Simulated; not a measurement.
Pulling on the Sn1–H2 bond in HISn (SMILES [SnH][I]) (multiplicity 1 held, fragments rigid). Energies count from the point at 1.783 Å.
Geometry at that point (charge 0, multiplicity 1):
```xyz
3

Sn     0.452     0.915     0.965
H      0.730     2.177    -0.263
I     -0.441    -0.904    -0.906
```

Restricted levels (R-, RO-) in cc, def2 and unpolarised 6-31G sets keep to the state of the molecule at rest. Active spaces are followed from a long bond inwards. Levels need not reach the same state.

Frozen-core correlation. Filled d and f shells under p-block atoms count as core.

Run with Gaussian orbitals. Values without a source in brackets are computed. In def2 rows elements past Kr take small-core potentials, without spin–orbit coupling.

R-PBE/def2-TZVPP gives 3.669 eV for the energy at R = 5.706 Å.

Q: Predict the shift from PBE, with its sign, for: R-r2SCAN/def2-TZVPP, R-wB97X-V/def2-TZVPP, R-MP2/def2-TZVPP, R-CCSD(T)/def2-TZVPP, SC-NEVPT2 on CASSCF(2,2)/def2-TZVPP, FIC-MRCISD+Q on CASSCF(2,2)/def2-TZVPP.

A: R-r2SCAN/def2-TZVPP 0.338; R-wB97X-V/def2-TZVPP 1.796; R-MP2/def2-TZVPP 0.194; R-CCSD(T)/def2-TZVPP -1.762; SC-NEVPT2 on CASSCF(2,2)/def2-TZVPP -1.089; FIC-MRCISD+Q on CASSCF(2,2)/def2-TZVPP -0.920 eV. 3 of 6 lie above PBE; the widest gap is to R-wB97X-V/def2-TZVPP. Restricted CCSD(T) breaks down on a bond stretched this far: its value, well below both multireference levels, is a failure of the method and not the bond's true energy.

Doubts at one or more of the structures used: a restricted determinant that unrestricted orbitals would lower (R-PBE/def2-TZVPP, R-r2SCAN/def2-TZVPP, R-wB97X-V/def2-TZVPP, R-MP2/def2-TZVPP, R-CCSD(T)/def2-TZVPP); other coupled-cluster roots lie near (R-CCSD(T)/def2-TZVPP); T1 above 0.05 (R-CCSD(T)/def2-TZVPP).
